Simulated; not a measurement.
Reactions of CH$_{5}$FGeOS, SMILES `[OH][GeH]([SH])[CH2]F`.

Computed with an electronic-structure code on PBE0-D4/def2-TZVP structures; ΔE is electronic, products minus reactants. CCSD(T)/CBS adds triple-zeta CCSD(T) − MP2 to the extrapolated MP2 energy (def2 sets, frozen cores). This one scheme is used for every species, atoms too. No spin–orbit coupling; open shells (•) take unrestricted orbitals. Spin–orbit coupling would lower the free atoms: a little for C, F, O, S; clearly for Ge. For Ge outer-core shells are correlated without core-valence functions, so the limit isn't a true one: a few kJ/mol of doubt a bond, and 10 to 20 or more in all where bonds break to atoms. Scalar relativity is left out up to krypton. One conformer a species, not always the lowest.

```tsv
reaction	CCSD(T)/CBS(def2) (kcal/mol)
`[OH][GeH]([SH])[CH2]F` + H₂ → `[OH][GeH2][SH]` + `CF`	-10.3
`[OH][GeH]([SH])[CH2]F` → `C[O][GeH]([F])[SH]`	-22.7
`[OH][GeH]([SH])[CH2]F` → `[CH]F` + `[OH][GeH2][SH]`	?
`[OH][GeH]([SH])[CH2]F` → `OCF` + `[SH][GeH]`	36.4
`[OH][GeH]([SH])[CH2]F` + H₂ → `F[CH2][GeH2][SH]` + H₂O	?
`[OH][GeH]([SH])[CH2]F` → `CF` + `[OH][Ge][SH]`	3.2
`[OH][GeH]([SH])[CH2]F` + `[CH3][GeH2][F]` → `[CH3][GeH]([F])[CH2]F` + `[OH][GeH2][SH]`	0.0
`[OH][GeH]([SH])[CH2]F` → `[OH][GeH]` + `FCS`	41.9
`[OH][GeH]([SH])[CH2]F` → C• + F• + Ge• + 5 H• + O• + S•	?
`[OH][GeH]([SH])[CH2]F` + NH₃ → `[NH2][GeH]([OH])[CH2]F` + H₂S	9.3
```

Fill in the missing values. (An estimate is asked.)

The program gave: `[OH][GeH]([SH])[CH2]F` → `[CH]F` + `[OH][GeH2][SH]`: +89.8 kcal/mol; `[OH][GeH]([SH])[CH2]F` + H₂ → `F[CH2][GeH2][SH]` + H₂O: +3.1 kcal/mol; `[OH][GeH]([SH])[CH2]F` → C• + F• + Ge• + 5 H• + O• + S•: +808.0 kcal/mol.

Largest T1 diagnostic: 0.018, for `[CH]F`.

Wall times of runs on species here (2 to 11 atoms): PBE0-D4/def2-TZVP relaxation (18 runs), 0.15 s to 5.1 min each on 2 to 4 threads, plus one NVIDIA H100 GPU for one of the runs; PBE0-D4/def2-TZVP vibrational analysis (14 runs), 0.15 s to 3.1 min each on 2 to 4 threads. They ran on various AMD EPYC and Arm Neoverse processors (where recorded). Some hosts and some GPUs were shared, and the program was a development build.
